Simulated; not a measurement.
Relaxation of ZrCp*H3 (C10H18Zr) with RKS r2SCAN-D4/def2-SVP.

```sh
$ dft run in.yaml --threads 2 --pin off --events-out ev --progress --plain --max-ram 32768MiB --backend cuda --devices 0, --max-vram 18GiB
```

```yaml
crystal:
  periodic: [false, false, false]
  atoms:
    - {symbol: Zr, position_ang: [-0.011690, -0.026250, -1.943570]}
    - {symbol: C, position_ang: [-1.516120, -2.224040, 0.486070]}
    - {symbol: C, position_ang: [-0.674050, -0.990520, 0.293390]}
    - {symbol: C, position_ang: [0.747560, -0.948920, 0.278380]}
    - {symbol: C, position_ang: [1.637910, -2.161610, 0.364600]}
    - {symbol: C, position_ang: [1.143570, 0.417950, 0.264350]}
    - {symbol: C, position_ang: [2.540670, 0.967500, 0.384290]}
    - {symbol: C, position_ang: [-0.033560, 1.218070, 0.261170]}
    - {symbol: C, position_ang: [-0.036270, 2.719500, 0.376460]}
    - {symbol: C, position_ang: [-1.158630, 0.346560, 0.273160]}
    - {symbol: C, position_ang: [-2.614630, 0.725790, 0.352980]}
    - {symbol: H, position_ang: [-1.680930, -2.402100, 1.552120]}
    - {symbol: H, position_ang: [-1.024490, -3.102330, 0.068590]}
    - {symbol: H, position_ang: [-2.489500, -2.112480, 0.008230]}
    - {symbol: H, position_ang: [2.688210, -1.878840, 0.324560]}
    - {symbol: H, position_ang: [1.436460, -2.852370, -0.460770]}
    - {symbol: H, position_ang: [1.465670, -2.693170, 1.302690]}
    - {symbol: H, position_ang: [2.689720, 1.805830, -0.299710]}
    - {symbol: H, position_ang: [2.719430, 1.325230, 1.401760]}
    - {symbol: H, position_ang: [3.285300, 0.206400, 0.155740]}
    - {symbol: H, position_ang: [0.658060, 3.168780, -0.337920]}
    - {symbol: H, position_ang: [0.271960, 3.020260, 1.380960]}
    - {symbol: H, position_ang: [-1.027760, 3.128150, 0.188500]}
    - {symbol: H, position_ang: [-2.742370, 1.804780, 0.289170]}
    - {symbol: H, position_ang: [-3.043240, 0.388630, 1.299130]}
    - {symbol: H, position_ang: [-3.181810, 0.263880, -0.461780]}
    - {symbol: H, position_ang: [1.707580, -0.145970, -2.607900]}
    - {symbol: H, position_ang: [-0.793040, 1.507270, -2.614110]}
    - {symbol: H, position_ang: [-0.964000, -1.475990, -2.580530]}
basis:
  gaussian: {orbitals: def2-SVP}
hamiltonian: {xc: r2scan, dispersion: d4}
scf: {lower_state_search: "off"}
output: {orbitals: {seedname: orbitals}}
relax: {f_tol: 0.03, max_steps: 70}
```

It took 36 s on 2 threads of AMD EPYC 7R13 on a shared host and a share (18 GiB) of an NVIDIA H100 80GB HBM3, peak host memory 0.93 GiB.

Positions (Å) and forces (eV/Å) at steps 1, 2, 3, 4, 5, 7, 9 of 9:

```xyz
29
step=1 energy=-11930.6767 eV
Zr   -0.012   -0.026   -1.944    0.021    0.030    0.369
C    -1.516   -2.224    0.486    0.345    0.517   -0.223
C    -0.674   -0.991    0.293   -0.370   -0.559   -0.228
C     0.748   -0.949    0.278    0.336   -0.261    0.221
C     1.638   -2.162    0.365   -0.369    0.601   -0.286
C     1.144    0.418    0.264    0.635   -0.045   -0.066
C     2.541    0.968    0.384   -0.581   -0.258   -0.240
C    -0.034    1.218    0.261   -0.281    0.554   -0.046
C    -0.036    2.720    0.376   -0.011   -0.628   -0.255
C    -1.159    0.347    0.273   -0.363    0.240    0.199
C    -2.615    0.726    0.353    0.693   -0.128   -0.279
H    -1.681   -2.402    1.552   -0.071   -0.086    0.372
H    -1.024   -3.102    0.069    0.069   -0.301   -0.126
H    -2.490   -2.112    0.008   -0.291   -0.056   -0.132
H     2.688   -1.879    0.325    0.344    0.040   -0.052
H     1.436   -2.852   -0.461    0.016   -0.259   -0.134
H     1.466   -2.693    1.303   -0.076   -0.216    0.281
H     2.690    1.806   -0.300    0.139    0.231   -0.134
H     2.719    1.325    1.402    0.069    0.145    0.322
H     3.285    0.206    0.156    0.259   -0.180   -0.094
H     0.658    3.169   -0.338    0.149    0.207   -0.132
H     0.272    3.020    1.381    0.121    0.122    0.323
H    -1.028    3.128    0.189   -0.276    0.174   -0.087
H    -2.742    1.805    0.289   -0.092    0.334   -0.059
H    -3.043    0.389    1.299   -0.173   -0.145    0.284
H    -3.182    0.264   -0.462   -0.246   -0.081   -0.131
H     1.708   -0.146   -2.608    0.381   -0.017    0.103
H    -0.793    1.507   -2.614   -0.168    0.342    0.100
H    -0.964   -1.476   -2.581   -0.211   -0.316    0.130
29
step=2 energy=-11930.8013 eV
Zr   -0.007   -0.020   -1.919   -0.014   -0.017    0.071
C    -1.519   -2.229    0.459    0.139    0.210   -0.050
C    -0.679   -0.998    0.266   -0.162   -0.245    0.094
C     0.748   -0.951    0.278    0.154   -0.130   -0.090
C     1.640   -2.159    0.345   -0.147    0.275   -0.099
C     1.148    0.417    0.248    0.291   -0.021    0.024
C     2.543    0.964    0.360   -0.240   -0.113   -0.064
C    -0.036    1.222    0.246   -0.129    0.254    0.013
C    -0.040    2.720    0.352   -0.012   -0.263   -0.071
C    -1.161    0.346    0.272   -0.176    0.106   -0.088
C    -2.613    0.729    0.333    0.308   -0.038   -0.098
H    -1.683   -2.407    1.535   -0.021   -0.030    0.109
H    -1.033   -3.119    0.043    0.008   -0.081   -0.057
H    -2.502   -2.126   -0.015   -0.073   -0.024   -0.054
H     2.698   -1.879    0.298    0.092    0.005   -0.031
H     1.439   -2.863   -0.476   -0.007   -0.077   -0.050
H     1.472   -2.699    1.288   -0.008   -0.084    0.078
H     2.704    1.811   -0.319    0.039    0.057   -0.047
H     2.725    1.323    1.385    0.033    0.046    0.094
H     3.296    0.202    0.129    0.071   -0.042   -0.051
H     0.659    3.183   -0.358    0.036    0.054   -0.046
H     0.267    3.026    1.364    0.033    0.050    0.094
H    -1.036    3.136    0.160   -0.070    0.051   -0.051
H    -2.746    1.814    0.263   -0.030    0.088   -0.033
H    -3.051    0.392    1.284   -0.074   -0.037    0.079
H    -3.193    0.263   -0.477   -0.068   -0.033   -0.049
H     1.824   -0.145   -2.461   -0.324    0.020    0.120
H    -0.840    1.613   -2.468    0.145   -0.290    0.122
H    -1.025   -1.566   -2.415    0.205    0.310    0.129
29
step=3 energy=-11930.8467 eV
Zr   -0.004   -0.014   -1.845   -0.013   -0.023   -0.374
C    -1.521   -2.233    0.468    0.055    0.079    0.027
C    -0.681   -1.001    0.302   -0.066   -0.096    0.036
C     0.750   -0.954    0.297    0.022   -0.035    0.106
C     1.642   -2.159    0.306   -0.056    0.118    0.019
C     1.150    0.417    0.278    0.101    0.022    0.059
C     2.547    0.960    0.352   -0.086   -0.044    0.032
C    -0.037    1.224    0.275   -0.015    0.098    0.065
C    -0.045    2.722    0.338   -0.008   -0.095    0.033
C    -1.164    0.347    0.291   -0.043    0.007    0.100
C    -2.613    0.731    0.297    0.127   -0.009    0.019
H    -1.694   -2.432    1.541   -0.008   -0.017    0.009
H    -1.034   -3.118    0.036   -0.008   -0.009   -0.012
H    -2.503   -2.124   -0.014   -0.008   -0.009   -0.008
H     2.701   -1.879    0.230   -0.005   -0.005   -0.018
H     1.415   -2.849   -0.523   -0.013   -0.011   -0.008
H     1.506   -2.724    1.244    0.018   -0.029   -0.020
H     2.692    1.811   -0.330    0.010    0.008   -0.004
H     2.760    1.318    1.375    0.023    0.010   -0.001
H     3.294    0.198    0.094   -0.001    0.009   -0.016
H     0.665    3.169   -0.373    0.004    0.010   -0.002
H     0.247    3.059    1.349   -0.001    0.026   -0.004
H    -1.039    3.134    0.116    0.011    0.001   -0.019
H    -2.746    1.817    0.198   -0.003   -0.006   -0.017
H    -3.085    0.414    1.243   -0.033    0.005   -0.019
H    -3.172    0.247   -0.521   -0.008   -0.014   -0.008
H     1.799   -0.139   -2.355    0.002   -0.002    0.006
H    -0.827    1.594   -2.363   -0.004    0.001    0.006
H    -1.005   -1.534   -2.304    0.006    0.009    0.013
29
step=4 energy=-11930.8534 eV
Zr   -0.005   -0.016   -1.848   -0.002   -0.003    0.049
C    -1.521   -2.232    0.482    0.025    0.031    0.012
C    -0.681   -1.001    0.318   -0.027   -0.037   -0.035
C     0.749   -0.952    0.312    0.027   -0.034   -0.002
C     1.640   -2.156    0.292   -0.012    0.042    0.046
C     1.151    0.417    0.294    0.047    0.015   -0.028
C     2.546    0.959    0.359   -0.030   -0.023    0.027
C    -0.036    1.224    0.290   -0.003    0.049   -0.027
C    -0.045    2.722    0.343   -0.012   -0.035    0.030
C    -1.162    0.347    0.306   -0.041    0.012   -0.006
C    -2.610    0.731    0.284    0.042    0.004    0.045
H    -1.692   -2.438    1.555   -0.002   -0.006   -0.005
H    -1.035   -3.116    0.045   -0.005   -0.004   -0.001
H    -2.503   -2.123    0.002   -0.004   -0.004    0.002
H     2.698   -1.876    0.196   -0.009   -0.007   -0.009
H     1.396   -2.837   -0.541   -0.010   -0.002    0.002
H     1.524   -2.735    1.225    0.019   -0.016   -0.021
H     2.687    1.814   -0.320    0.002    0.004    0.004
H     2.773    1.313    1.381    0.013   -0.001   -0.008
H     3.291    0.199    0.087    0.000    0.008   -0.003
H     0.672    3.163   -0.365    0.004    0.002    0.005
H     0.235    3.071    1.353   -0.007    0.013   -0.010
H    -1.036    3.131    0.103    0.010    0.002   -0.005
H    -2.741    1.815    0.166   -0.002   -0.010   -0.008
H    -3.103    0.427    1.224   -0.021    0.011   -0.021
H    -3.155    0.236   -0.538    0.001   -0.009    0.001
H     1.798   -0.142   -2.351    0.009    0.000   -0.013
H    -0.830    1.591   -2.359   -0.004    0.007   -0.014
H    -1.005   -1.535   -2.296   -0.006   -0.010   -0.007
29
step=5 energy=-11930.8530 eV rejected
Zr   -0.009   -0.021   -1.853    0.006    0.010   -0.018
C    -1.519   -2.231    0.487   -0.010   -0.028   -0.044
C    -0.683   -1.002    0.312    0.089    0.129    0.079
C     0.749   -0.950    0.310    0.007    0.013    0.034
C     1.640   -2.152    0.296    0.020   -0.013   -0.074
C     1.154    0.421    0.285   -0.098   -0.067    0.065
C     2.549    0.957    0.365    0.030    0.013   -0.034
C    -0.035    1.228    0.281   -0.025   -0.116    0.052
C    -0.049    2.723    0.347   -0.003    0.031   -0.016
C    -1.161    0.348    0.304    0.017    0.019    0.044
C    -2.606    0.733    0.288   -0.026    0.013   -0.086
H    -1.681   -2.446    1.560    0.018    0.026    0.003
H    -1.040   -3.113    0.038   -0.010   -0.013    0.002
H    -2.507   -2.120    0.018   -0.006   -0.008    0.002
H     2.695   -1.872    0.171    0.008   -0.005   -0.006
H     1.377   -2.835   -0.530    0.019   -0.030   -0.001
H     1.551   -2.735    1.229   -0.029    0.041    0.011
H     2.688    1.830   -0.289    0.010    0.009    0.002
H     2.784    1.281    1.395   -0.022   -0.012   -0.008
H     3.293    0.206    0.068    0.003   -0.004   -0.003
H     0.697    3.170   -0.327    0.008    0.009    0.002
H     0.188    3.070    1.370   -0.004   -0.017   -0.012
H    -1.027    3.135    0.067   -0.008    0.000   -0.004
H    -2.736    1.815    0.148   -0.008    0.004   -0.007
H    -3.113    0.449    1.227    0.050   -0.012    0.012
H    -3.146    0.224   -0.529   -0.037    0.011    0.003
H     1.793   -0.153   -2.367    0.004    0.008    0.000
H    -0.839    1.580   -2.375    0.006    0.005    0.000
H    -1.008   -1.541   -2.295   -0.008   -0.012    0.002
29
step=7 energy=-11930.8563 eV
Zr   -0.006   -0.017   -1.849    0.001    0.000   -0.015
C    -1.518   -2.231    0.488   -0.014   -0.019   -0.010
C    -0.681   -1.001    0.317    0.012    0.020    0.006
C     0.750   -0.952    0.311   -0.011    0.013    0.007
C     1.641   -2.153    0.288    0.026   -0.043   -0.028
C     1.152    0.419    0.292   -0.027    0.000    0.012
C     2.549    0.954    0.367    0.033    0.020   -0.012
C    -0.036    1.226    0.288    0.010   -0.025    0.013
C    -0.052    2.722    0.350    0.007    0.054   -0.010
C    -1.162    0.348    0.305    0.017   -0.008    0.009
C    -2.607    0.735    0.279   -0.046    0.006   -0.027
H    -1.673   -2.446    1.561    0.003    0.005   -0.001
H    -1.043   -3.114    0.037    0.001    0.003    0.003
H    -2.509   -2.120    0.024    0.004    0.002    0.003
H     2.693   -1.876    0.126   -0.028   -0.008    0.007
H     1.355   -2.856   -0.514    0.010    0.018    0.025
H     1.578   -2.713    1.238    0.001    0.023   -0.013
H     2.684    1.839   -0.274   -0.003   -0.018    0.014
H     2.792    1.261    1.401   -0.010   -0.011   -0.016
H     3.290    0.206    0.051   -0.010    0.009    0.005
H     0.711    3.168   -0.307   -0.028   -0.015    0.025
H     0.160    3.071    1.378   -0.011   -0.017   -0.033
H    -1.025    3.132    0.045    0.029   -0.010    0.010
H    -2.738    1.811    0.102    0.003   -0.024    0.006
H    -3.102    0.484    1.234    0.020    0.008   -0.011
H    -3.158    0.197   -0.513    0.011    0.015    0.021
H     1.796   -0.144   -2.361   -0.002    0.001    0.003
H    -0.831    1.588   -2.370    0.003   -0.002    0.003
H    -1.007   -1.538   -2.295    0.001    0.003    0.003
29
step=9 energy=-11930.8570 eV
Zr   -0.005   -0.015   -1.852    0.003    0.004   -0.002
C    -1.518   -2.232    0.485    0.002    0.005   -0.006
C    -0.682   -1.001    0.315    0.000    0.000   -0.013
C     0.749   -0.952    0.306   -0.004   -0.006    0.011
C     1.643   -2.152    0.286    0.002   -0.006    0.004
C     1.152    0.418    0.291   -0.002    0.005   -0.001
C     2.550    0.950    0.369   -0.004   -0.003   -0.001
C    -0.036    1.225    0.287    0.007    0.000    0.004
C    -0.057    2.721    0.353   -0.002   -0.005    0.000
C    -1.162    0.347    0.301   -0.005   -0.008    0.008
C    -2.608    0.736    0.278   -0.004    0.000    0.003
H    -1.669   -2.448    1.558    0.000    0.001    0.000
H    -1.044   -3.114    0.031    0.000   -0.002    0.000
H    -2.510   -2.118    0.025   -0.003   -0.002   -0.001
H     2.688   -1.878    0.085   -0.005   -0.002   -0.002
H     1.332   -2.878   -0.484    0.004    0.006    0.008
H     1.612   -2.683    1.255    0.000    0.006   -0.009
H     2.682    1.848   -0.253    0.002    0.004   -0.003
H     2.798    1.233    1.408    0.000    0.002    0.000
H     3.287    0.209    0.033    0.001   -0.001    0.000
H     0.725    3.171   -0.278    0.005    0.003   -0.004
H     0.122    3.066    1.387    0.002    0.000    0.002
H    -1.020    3.131    0.021   -0.004    0.000   -0.001
H    -2.737    1.806    0.063    0.000   -0.005   -0.001
H    -3.088    0.524    1.250    0.004    0.002   -0.008
H    -3.170    0.171   -0.485    0.003    0.004    0.007
H     1.798   -0.144   -2.362    0.003    0.003    0.001
H    -0.828    1.591   -2.370    0.002    0.004    0.001
H    -1.005   -1.533   -2.302   -0.007   -0.009    0.002
```

In the def2 sets Zr takes a core potential; there is no spin–orbit coupling.
